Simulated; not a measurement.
**What each rung costs, and what it gives**

Saddle point of C5H12Ga, doublet (C₃H₉Ga ([CH3][Ga]([CH3])[CH3]) + C₂H₃ ([CH][CH2]) → C₃H₈Ga ([CH2][Ga]([CH3])[CH3]) + C₂H₄ (C=C); bonds formed: H1–C6; bonds broken: H1–C2), PBE0-D4/def2-TZVP structure:

```json
{"atom": "H1", "x (Å)": "1.4461", "y (Å)": "-0.7362", "z (Å)": "-0.4856"}
{"atom": "C2", "x (Å)": "1.6383", "y (Å)": "0.1912", "z (Å)": "0.3293"}
{"atom": "Ga3", "x (Å)": "-0.1502", "y (Å)": "0.9581", "z (Å)": "0.5746"}
{"atom": "C4", "x (Å)": "-1.3560", "y (Å)": "0.1775", "z (Å)": "1.9312"}
{"atom": "C5", "x (Å)": "-0.7717", "y (Å)": "2.4219", "z (Å)": "-0.5935"}
{"atom": "C6", "x (Å)": "1.1922", "y (Å)": "-1.8486", "z (Å)": "-1.3816"}
{"atom": "C7", "x (Å)": "0.0327", "y (Å)": "-2.4325", "z (Å)": "-1.1964"}
{"atom": "H8", "x (Å)": "2.0795", "y (Å)": "-0.3231", "z (Å)": "1.1838"}
{"atom": "H9", "x (Å)": "2.3812", "y (Å)": "0.8122", "z (Å)": "-0.1734"}
{"atom": "H10", "x (Å)": "-1.0640", "y (Å)": "-0.8377", "z (Å)": "2.2075"}
{"atom": "H11", "x (Å)": "-2.3948", "y (Å)": "0.1687", "z (Å)": "1.5931"}
{"atom": "H12", "x (Å)": "-1.3206", "y (Å)": "0.7865", "z (Å)": "2.8408"}
{"atom": "H13", "x (Å)": "-1.3904", "y (Å)": "2.0021", "z (Å)": "-1.3938"}
{"atom": "H14", "x (Å)": "0.0536", "y (Å)": "2.9614", "z (Å)": "-1.0609"}
{"atom": "H15", "x (Å)": "-1.3953", "y (Å)": "3.1337", "z (Å)": "-0.0475"}
{"atom": "H16", "x (Å)": "1.9721", "y (Å)": "-2.0540", "z (Å)": "-2.1057"}
{"atom": "H17", "x (Å)": "-0.3024", "y (Å)": "-3.2671", "z (Å)": "-1.8113"}
{"atom": "H18", "x (Å)": "-0.6504", "y (Å)": "-2.1140", "z (Å)": "-0.4107"}
```

Barriers are electronic and count from the start structure reached by relaxing down the imaginary mode. Spin–orbit coupling is left out.

Program: an electronic-structure code. Basis: as named in each row. Cores are frozen in the correlated methods; orbitals are unrestricted. Filled d shells of the heavier atoms are correlated. The def2 sets are not built for correlating such inner shells, so the correlated values are less sure here. B3LYP uses VWN-RPA correlation. Extrapolation: Hartree–Fock as exp(−7.88 √X), correlation as X^−2.97.

Times are rough, for one single point on 4 threads of a shared host (AMD EPYC 7R13), with one NVIDIA H100 (or a share of it) where marked.

The estimate by CCSD(T) at an estimated basis limit (MP2 extrapolated from triple and quadruple zeta, plus CCSD(T) − MP2 in triple zeta) is 14.39 kcal/mol.

```
      method       basis   time (s)  barrier (kcal/mol)  method less estimate
       SPW92    def2-SVP          1                4.74                 -9.65
    B3LYP-D4       6-31G          2               11.36                 -3.03
CAM-B3LYP-D4  def2-TZVPP   2 (H100)               12.37                 -2.01
    BHLYP-D4  def2-TZVPP   2 (H100)               15.15                  0.77
      PBE-D4    def2-SVP          3                7.36                 -7.03
      B2PLYP  def2-TZVPP   3 (H100)               11.86                 -2.53
    PBE-QIDH  def2-TZVPP   4 (H100)               14.58                  0.19
     PBE0-D4    def2-SVP          4               10.84                 -3.54
       SPW92  def2-TZVPP   4 (H100)                5.48                 -8.90
     CCSD(T)    def2-SVP   4 (H100)               14.31                 -0.07
     wB97M-V  def2-TZVPP   4 (H100)               14.78                  0.40
      B97M-V  def2-TZVPP   4 (H100)               12.11                 -2.28
    B3LYP-D4  def2-TZVPP   4 (H100)               11.07                 -3.31
  r2SCAN0-D4  def2-TZVPP   4 (H100)               14.28                 -0.11
     wB97X-V  def2-TZVPP   5 (H100)               13.38                 -1.01
      PBE-D4      STO-3G          5                6.58                 -7.81
      PBE-D4  def2-TZVPP   6 (H100)                8.24                 -6.15
   r2SCAN-D4  def2-TZVPP   6 (H100)               12.11                 -2.27
  RPA on PBE  def2-TZVPP   6 (H100)               14.28                 -0.10
     BLYP-D4  def2-TZVPP   6 (H100)                8.57                 -5.81
         MP2  def2-QZVPP   8 (H100)               16.94                  2.56
          HF      STO-3G         10                1.46                -12.93
     PBE0-D4  def2-TZVPP  10 (H100)               11.75                 -2.63
     wB97M-V    def2-SVP         12               13.52                 -0.87
     CCSD(T)  def2-TZVPP  45 (H100)               15.18                  0.79
```

All methods are single points on the PBE0-D4 structures.

No T1 diagnostic of these runs exceeds 0.024. ⟨S²⟩ of the unrestricted Hartree–Fock references: 0.78 to 0.96 (a pure state has 0.75). The unrestricted reference is spin-contaminated, which hurts MP2 most.

Labels in which every atom is bracketed show which atoms are joined, not bond orders.
